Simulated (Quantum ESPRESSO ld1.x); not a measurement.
Input file for ld1.x (Quantum ESPRESSO 7.5):

```
 &input
    zed=103.0,
    iswitch=1,
    rel=1,
    lsd=1,
    dft='SLA-VWN',
    config='[Xe] 4f14 5d10 5f13.25 6s1.75 6p6',
    verbosity='high',
    prefix='ld1',
    max_out_wfc=37,
    file_charge='ld1.rho',
 /
```

Command: `OMP_NUM_THREADS=1 ld1.x < ld1.in > ld1.out`

It prints (banner and zero overlaps left out):

```
     Program LD1 v.7.5 starts

     --------------------------- All-electron run ----------------------------

     scalar relativistic calculation

     atomic number is103.00
     dft =SLA-VWN   lsd =1 sic =0 latt =0  beta=0.20 tr2=1.0E-14
     Exchange-correlation= SLA-VWN
                           (   1   2   0   0   0   0   0)
     mesh =2155 r(mesh) =  99.21319 a.u. xmin = -8.00 dx = 0.00800
     1 Ry =  13.60569312 eV, c = 137.03599908

     n l     nl                  e(Ry)          e(Ha)          e(eV)
     1 0     1S 1( 1.00)  -11339.598487626   -5669.799243813-154283.0971606
     2 0     2S 1( 1.00)   -2221.396313547   -1110.698156774 -30223.6365467
     2 1     2P 1( 3.00)   -1754.169846599    -877.084923299 -23866.6966184
     3 0     3S 1( 1.00)    -582.577004098    -291.288502049  -7926.3639383
     3 1     3P 1( 3.00)    -456.315647096    -228.157823548  -6208.4906616
     4 0     4S 1( 1.00)    -160.105595508     -80.052797754  -2178.3475998
     4 1     4P 1( 3.00)    -119.150595646     -59.575297823  -1621.1264398
     3 2     3D 1( 5.00)    -366.885817563    -183.442908782  -4991.7358449
     5 0     5S 1( 1.00)     -40.039203573     -20.019601786   -544.7611167
     5 1     5P 1( 3.00)     -26.750053570     -13.375026785   -363.9530199
     4 2     4D 1( 5.00)     -85.090921120     -42.545460560  -1157.7209603
     4 3     4F 1( 7.00)     -51.293474100     -25.646737050   -697.8832678
     5 2     5D 1( 5.00)     -14.886841263      -7.443420632   -202.5457938
     5 3     5F 1( 7.00)      -4.074281087      -2.037140544    -55.4334182
     6 0     6S 1( 1.00)      -8.397932542      -4.198966271   -114.2596930
     6 1     6P 1( 3.00)      -5.224734313      -2.612367157    -71.0861317
     1 0     1S 2( 1.00)  -11339.596104564   -5669.798052282-154283.0647374
     2 0     2S 2( 1.00)   -2221.394410149   -1110.697205074 -30223.6106496
     2 1     2P 2( 3.00)   -1754.168040521    -877.084020261 -23866.6720455
     3 0     3S 2( 1.00)    -582.566627520    -291.283313760  -7926.2227577
     3 1     3P 2( 3.00)    -456.304677117    -228.152338558  -6208.3414074
     4 0     4S 2( 1.00)    -160.097116857     -80.048558429  -2178.2322418
     4 1     4P 2( 3.00)    -119.142444091     -59.571222045  -1621.0155322
     3 2     3D 2( 5.00)    -366.876589163    -183.438294582  -4991.6102862
     5 0     5S 2( 1.00)     -40.009231495     -20.004615747   -544.3533258
     5 1     5P 2( 3.00)     -26.713649392     -13.356824696   -363.4577158
     4 2     4D 2( 5.00)     -85.081975259     -42.540987630  -1157.5992457
     4 3     4F 2( 7.00)     -51.281966707     -25.640983354   -697.7267018
     5 2     5D 2( 5.00)     -14.845433599      -7.422716800   -201.9824138
     5 3     5F 2( 6.25)      -4.031671506      -2.015835753    -54.8536853
     6 0     6S 2( 0.75)      -8.356781800      -4.178390900   -113.6998087
     6 1     6P 2( 3.00)      -5.194785888      -2.597392944    -70.6786626

     final scf error:  3.9E-15 reached in  33 iterations

     Etot =  -75054.858144 Ry,  -37527.429072 Ha,-1021173.367292 eV
     Total magnetization:    1.00 Bohr mag.

     Ekin =   94008.776305 Ry,   47004.388152 Ha, 1279054.561268 eV
     Encl = -195050.011389 Ry,  -97525.005695 Ha,-2653790.598599 eV
     Eh   =   27113.500153 Ry,   13556.750077 Ha,  368897.962573 eV
     Exc  =   -1127.123212 Ry,    -563.561606 Ha,  -15335.292534 eV
```

Run on one thread of a shared host, so times are rough (Intel(R) Xeon(R) Processor @ 2.60GHz): 0.86 s of CPU time, 1.9 s wall, 33 iterations on 2155 mesh points.
